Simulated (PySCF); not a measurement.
PySCF 2.14 output of an unrestricted MN15 calculation on a single atom or ion in aug-cc-pwCVDZ-PP with ECP60MDF (6s5p4d1f, 48 functions), with scalar relativity through the core potential:

```
SCF conv_tol = 1e-09
number electrons alpha = 14  beta = 10
    H. S. Yu, X. He, S. L. Li, and D. G. Truhlar.,  Chem. Sci. 7, 5032-5051 (2016)
    H. S. Yu, X. He, S. L. Li, and D. G. Truhlar.,  Chem. Sci. 7, 5032-5051 (2016)
cycle= 1 E= -260.723189515278  delta_E= -0.0248  |g|= 0.0965  |ddm|= 1.43
cycle= 2 E= -260.724341605622  delta_E= -0.00115  |g|= 0.0521  |ddm|= 0.39
cycle= 3 E= -260.724868300738  delta_E= -0.000527  |g|= 0.00336  |ddm|= 0.115
cycle= 4 E= -260.724904529927  delta_E= -3.62e-05  |g|= 0.00127  |ddm|= 0.036
cycle= 5 E= -260.724919804989  delta_E= -1.53e-05  |g|= 0.000372  |ddm|= 0.0244
cycle= 6 E= -260.7249213519  delta_E= -1.55e-06  |g|= 3.28e-05  |ddm|= 0.00907
cycle= 7 E= -260.724921360069  delta_E= -8.17e-09  |g|= 1.6e-06  |ddm|= 0.000752
cycle= 8 E= -260.724921360076  delta_E= -7.16e-12  |g|= 3.67e-07  |ddm|= 1.86e-05
converged SCF energy = -260.724921360076  <S^2> = 6.002769  2S+1 = 5.0011075
```

The run itself started from symmetry-adapted Hartree-Fock orbitals and held the occupation by maximum overlap, on a logarithmic radial grid, so the iterations belong to that start.

Question: Which element, charge and spin multiplicity is this?

Answer: At⁺ (astatine, charge +1), multiplicity 5; the state was [Xe] 4f14 5d10 6s1 6p4 7s1, high-spin 5P determinant (an excited configuration).

Energies and moments cover only the electrons outside the core potential. Spin-orbit coupling is strong in this species (close to jj coupling), so the high-spin LS determinant is a model state, not a physical level. The outer electron is Rydberg-like, and this basis confines it to a smaller radius and binds it less than a complete one would.
